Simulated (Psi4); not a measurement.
Hydroxymethyl radical, CH$_{2}$OH (an isomer of methoxy, CH$_{3}$O), doublet, at a GFN2-xTB geometry.

The Psi4 input:
```
memory 2 GB

molecule mol {
0 2
C     0.685555    0.025060   -0.033260
O    -0.671254   -0.121865   -0.005443
H    -1.098199    0.739235   -0.058755
H     1.128206    0.974578    0.202513
H     1.226693   -0.889257    0.099351
}

set {
  basis cc-pvdz
  reference uks
}

energy('pbe')
print_variables()
```

Problem. What does this run give for the total energy, <S^2>, number of basis functions, dipole moment, nuclear repulsion energy?

Solution. 
```yaml
total_energy: -114.924195 Ha
"<S^2>": 0.752
number_of_basis_functions: 43
dipole_moment: 1.45 D
nuclear_repulsion_energy: 35.3490 Eh
```

These values belong to the state on which the SCF converged, which isn't shown to be the lowest.
